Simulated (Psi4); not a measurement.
Intended: Br$_{2}$Sn, singlet, geometry from GFN2-xTB (such geometries of metal compounds can be far from the true shape) (all electrons, no relativity), Psi4 with MN15/STO-3G.

Input for Psi4:
```
memory 2 GB

molecule {
0 1
  Sn   -0.02127691   -0.00100366    0.95007996
  Br    1.02717262    1.67331750   -0.65419857
  Br   -0.99677703   -1.67188370   -0.70305852
}

set basis sto-3g
set scf_type pk

energy('mn115')
print_variables()
```

What the program printed (banner, timings and long lists left out):

```
Traceback (most recent call last):
  File "psi4", line 375, in <module>
  File "<string>", line 24, in <module>
  File "site-packages/psi4/driver/driver.py", line 461, in energy
  File "site-packages/psi4/driver/task_planner.py", line 255, in task_planner
  File "site-packages/psi4/driver/driver_util.py", line 222, in negotiate_derivative_type
  File "site-packages/psi4/driver/driver_util.py", line 358, in highest_analytic_derivative_available

psi4.driver.p4util.exceptions.MissingMethodError: Method=mn115 is not available for any derivative level. Did you mean? mp11 mp15 m11l mn12l mn15l mn15 m11

Printing out the relevant lines from the Psithon --> Python processed input file:
      Br   -0.99677703   -1.67188370   -0.70305852
    """)
    core.IO.set_default_namespace("")
    core.set_global_option("BASIS", "sto-3g")
    core.set_global_option("SCF_TYPE", "pk")
--> energy('mn115')
    print_variables()

!----------------------------------------------------------------------------------!
!                                                                                  !
!  Method=mn115 is not available for any derivative level. Did you mean? mp11 mp15 !
!     m11l mn12l mn15l mn15 m11                                                    !
!                                                                                  !
!----------------------------------------------------------------------------------!
```

Task: Diagnose this run.

Result: The functional is misspelt as mn115. The program stops before any SCF cycle: `psi4.driver.p4util.exceptions.MissingMethodError: Method=mn115 is not available for any derivative level. Did you mean? mp11 mp15 m11l mn12l mn15l mn15 m11`. Mend: type mn15.
```diff
-energy('mn115')
+energy('mn15')
 print_variables()
```
The mended run converges to -11048.60019 Eh.
